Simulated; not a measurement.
Reactions of C2H9BSSi, SMILES `CCBS[SiH3]`.

Isolated molecules relaxed with PBE0-D4/def2-TZVP; ΔE leaves out vibrations. CBS: MP2 limit from def2 TZ/QZ plus the TZ coupled-cluster correction, frozen cores. This one scheme is used for every species. DFT in def2-TZVPP. B3LYP here is the variant with VWN-RPA as its local correlation; programs differ in this. Open shells (•) are unrestricted, without spin–orbit coupling. One conformer a species, not always the lowest.

```json
{"reaction": "`CCBS[SiH3]` + `[SiH3]C1=CN1` → `[SiH3]C1=CN1[SiH3]` + `CCBS`", "CCSD(T)/CBS(def2) (kJ/mol)": "26"}
{"reaction": "`CCBS[SiH3]` + `CBN` → `CBN[SiH3]` + `CCBS`", "CCSD(T)/CBS(def2) (kJ/mol)": "13"}
{"reaction": "`CCBS[SiH3]` + CH₃SH → `CCBSC` + `[SiH3]S`", "CCSD(T)/CBS(def2) (kJ/mol)": "?"}
{"reaction": "`CCBS[SiH3]` + SiH₄ → `[SiH3]BS[SiH3]` + ethane", "CCSD(T)/CBS(def2) (kJ/mol)": "12"}
{"reaction": "`CCBS[SiH3]` + `CB(C)N` → `CNB(C)C` + `CBS[SiH3]`", "CCSD(T)/CBS(def2) (kJ/mol)": "26"}
{"reaction": "`CCBS[SiH3]` → `[BH]CC`• + `[SiH3][S]`•", "CCSD(T)/CBS(def2) (kJ/mol)": "?"}
{"reaction": "`CCBS[SiH3]` + `O[SiH]` → `[SiH]O[SiH3]` + `CCBS`", "CCSD(T)/CBS(def2) (kJ/mol)": "-42"}
{"reaction": "`CCBS[SiH3]` → `BS[SiH3]` + ethylene", "CCSD(T)/CBS(def2) (kJ/mol)": "?"}
{"reaction": "`CCBS[SiH3]` + `S[SiH2]Cl` → `CCS[SiH2]Cl` + `BS[SiH3]`", "CCSD(T)/CBS(def2) (kJ/mol)": "44"}
{"reaction": "`CCBS[SiH3]` + H₂ → `BS[SiH3]` + ethane", "CCSD(T)/CBS(def2) (kJ/mol)": "-19"}
```

Problem. Fill in the missing values. (Estimate.)

Solution. Computed: `CCBS[SiH3]` + CH₃SH → `CCBSC` + `[SiH3]S`: -9.2 kJ/mol; `CCBS[SiH3]` → `[BH]CC`• + `[SiH3][S]`•: +474.7 kJ/mol; `CCBS[SiH3]` → `BS[SiH3]` + ethylene: +146.0 kJ/mol.

Largest T1 diagnostic: 0.016, for `O[SiH]`.

Wall times of runs on species here (2 to 15 atoms): PBE0-D4/def2-TZVPP single point (24 runs), 0.05 to 9 s each; PBE0-D4/def2-TZVP vibrational analysis (21 runs), 0.15 s to 4.3 min each. They ran on 2 to 4 threads of various AMD EPYC, Arm Neoverse and Intel Xeon processors (where recorded). Some hosts were shared, and the program was a development build.
